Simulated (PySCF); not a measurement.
# Cm²⁺: excitation energy

Cm²⁺ [Rn] 5f8 (7F) → Cm²⁺ [Rn] 5f7 7p1 (9P), as a difference of total energies. Calculation: PySCF 2.14, in cc-pVDZ-X2C (9s8p6d4f1g, 100 functions); scalar relativity by spin-free X2C-1e. Correlated levels: valence: [Xe] 4f14 5d10 frozen. The calculations carry no spin-orbit coupling.

```json
{"method": "UHF", "excitation energy (eV)": "3.159"}
{"method": "MP2 (valence)", "excitation energy (eV)": "5.310"}
{"method": "SCS-MP2 (valence)", "excitation energy (eV)": "5.429"}
{"method": "CCSD (valence)", "excitation energy (eV)": "4.870"}
{"method": "CCSD(T) (valence)", "excitation energy (eV)": "4.960"}
```

Problem. How much does correlation contribute at CCSD(T) (valence)?

Solution. 4.960 − (3.159) = 1.801 eV, measured against UHF.

A first-order spin-orbit estimate (lowest level to lowest level, LS coupling) adds 0.171 eV.

The basis was made for the ground configuration and has no added diffuse functions, so the excitation energy can come out too high.
